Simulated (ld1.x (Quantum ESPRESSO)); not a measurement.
## Logarithmic derivatives: Md, PAW

```
Element                 : mendelevium (Md)
Generator               : ld1.x (Quantum ESPRESSO) 7.5
Type                    : PAW
Functional              : LDA (PZ)
Relativity              : scalar-relativistic
Frozen core             : [Xe] 4f14 5d10
Valence charge          : 23
Reference configuration : 5f13 6s2 6p6 6d0 7s2 7p0
Partial waves           : 6s (bound): rcut 1.55, rcutus 2.00 bohr; 7s (bound): rcut 1.55, rcutus 2.00 bohr; 6p (bound): rcut 2.10, rcutus 2.40 bohr; 7p (bound, empty): rcut 2.10, rcutus 2.40 bohr; 6d (bound, empty): rcut 3.45, rcutus 4.55 bohr; 6d channel at 4.75 Ry: rcut 3.45, rcutus 4.55 bohr; 5f (bound): rcut 0.95, rcutus 1.20 bohr; 5f channel at 3.6 Ry: rcut 0.95, rcutus 1.20 bohr
Local potential         : all-electron potential smoothed inside 3.15 bohr (lloc = -1)
Core correction         : Bessel-smoothed model core inside 0.95 bohr
Augmentation charge     : BESSEL, radius 0.70 bohr
```

The phase is arctan(r·u′/u) with u = r·R(r), unwrapped; energies in Ry, scanned from -7 to 5 Ry. A pole is an energy at which the radial function vanishes at the test radius. The pseudo phase is shifted by a multiple of π to meet the all-electron one at the reference energy, and phase errors are pseudo minus all-electron; the curves can meet again beyond the range given. Levels narrower than the energy grid can be missing from the lists of poles.

| channel | radius (bohr) | reference energy (Ry) | poles, all-electron | poles, pseudo | unbroken range about the reference energy with phases within 0.05 rad | phase error 1 Ry above the reference energy (rad) |
| --- | --- | --- | --- | --- | --- | --- |
| s | 4.97 | -0.32 | -0.10, 1.98 | -0.10, 1.98 | below 3.3 | +0.000 |
| p | 4.97 | -0.06 | 0.54, 2.94 | 0.54, 2.92 | below 4.2 | +0.000 |
| d | 4.97 | -0.04 | 0.11, 1.66, 4.37 | 0.14, 3.02, 4.43 | below 0.2 | +2.095 |
| f | 4.97 | -0.41 | 1.30, 3.40 | 1.31, 3.40 | below 2.2 | +0.013 |

Phases in the s channel:

```tsv
E (Ry)	all-electron	pseudo
-7.00	1.493	1.493
-6.74	1.492	1.492
-6.48	1.490	1.490
-6.22	1.488	1.488
-5.96	1.486	1.486
-5.70	1.484	1.484
-5.44	1.482	1.482
-5.18	1.480	1.480
-4.92	1.477	1.477
-4.66	1.475	1.475
-4.40	1.472	1.472
-4.14	1.468	1.468
-3.88	1.465	1.465
-3.62	1.460	1.460
-3.36	1.456	1.456
-3.10	1.451	1.451
-2.84	1.444	1.444
-2.58	1.437	1.437
-2.32	1.429	1.429
-2.06	1.419	1.419
-1.80	1.405	1.405
-1.54	1.388	1.388
-1.28	1.363	1.363
-1.02	1.321	1.321
-0.76	1.235	1.235
-0.50	0.845	0.845
-0.24	-1.371	-1.371
0.02	-1.661	-1.660
0.28	-1.801	-1.801
0.54	-2.042	-2.042
0.80	-3.151	-3.151
1.06	-4.310	-4.310
1.32	-4.543	-4.543
1.58	-4.635	-4.635
1.84	-4.689	-4.689
2.10	-4.730	-4.731
2.36	-4.768	-4.769
2.62	-4.812	-4.813
2.88	-4.876	-4.879
3.14	-5.010	-5.021
3.40	-5.588	-5.679
3.66	-7.292	-7.343
3.92	-7.626	-7.640
4.18	-7.726	-7.733
4.44	-7.775	-7.781
4.70	-7.807	-7.812
4.96	-7.830	-7.835
```

Time and hardware: the calculation behind this took 2.5 s (wall time) on one thread (processor not recorded).
